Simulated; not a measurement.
A geometry optimisation was started from the structure below. Ge6, start arrangement: ladder.

```xyz
6

Ge    -1.2340    -2.4680     0.0000
Ge     1.2340    -2.4680     0.0000
Ge     1.2340     0.0000     0.0000
Ge    -1.2340     0.0000     0.0000
Ge    -1.2340     2.4680     0.0000
Ge     1.2340     2.4680     0.0000
```
Charge 0, spin multiplicity 1.

The numbers are results of PBE0/def2-SVP, restricted, not measurements.

After 4 energy evaluations the energy has fallen by 1.45 kcal/mol and the network of the start is kept, and the end is planar, 7 bonds (4 Ge with 2 neighbours, 2 Ge with 3 neighbours). The end point (D2h): saddle of order 2, 161i, 68i cm⁻¹. The lowest imaginary mode moves all six atoms by similar amounts, within the plane. The symmetry of the start probably held the run here.
Followed downhill from there, the structure relaxes by a further 38.7 kcal/mol and now the atoms rearrange to a network that is planar, 9 bonds (2 Ge with 2 neighbours, 2 Ge with 3 neighbours, 2 Ge with 4 neighbours). Newly counted as bonds: Ge1–Ge3 (3.47 → 2.62 Å), Ge4–Ge6 (3.47 → 2.62 Å). The end point (C2h): not proven a minimum (small imaginary modes left: 25i cm⁻¹).

Final geometry:
Bond lengths (Å): Ge1–Ge2 2.482, Ge1–Ge3 2.625, Ge1–Ge4 2.587, Ge2–Ge3 2.338, Ge3–Ge4 2.517, Ge3–Ge6 2.587, Ge4–Ge5 2.338, Ge4–Ge6 2.625, Ge5–Ge6 2.482; angles (°): Ge2–Ge1–Ge3 54.4, Ge2–Ge1–Ge4 112.1, Ge3–Ge1–Ge4 57.7, Ge1–Ge2–Ge3 65.9, Ge1–Ge3–Ge2 59.7, Ge1–Ge3–Ge4 60.4, Ge1–Ge3–Ge6 122.3, Ge2–Ge3–Ge4 120.1, Ge2–Ge3–Ge6 178.1, Ge4–Ge3–Ge6 61.9, Ge1–Ge4–Ge3 61.9, Ge1–Ge4–Ge5 178.1, Ge1–Ge4–Ge6 122.3, Ge3–Ge4–Ge5 120.1, Ge3–Ge4–Ge6 60.4, Ge5–Ge4–Ge6 59.7, Ge4–Ge5–Ge6 65.9, Ge3–Ge6–Ge4 57.7, Ge3–Ge6–Ge5 112.1, Ge4–Ge6–Ge5 54.4.

Another start of this set ends 37.3 kcal/mol lower at this level (three-dimensional, 8 bonds (4 Ge with 2 neighbours, 2 Ge with 4 neighbours); D4h). The multiplicity was held at 1; other spin states were not compared, and one may lie lower. Bonds are judged by distance (1.2 times the sum of covalent radii, 1.32 for bridging hydrogen, 1.5 where pieces are held stiffly; atoms across a flat four-ring of two O, N, S or halogen bridges, and doubly bridged s-block atoms, are not joined).
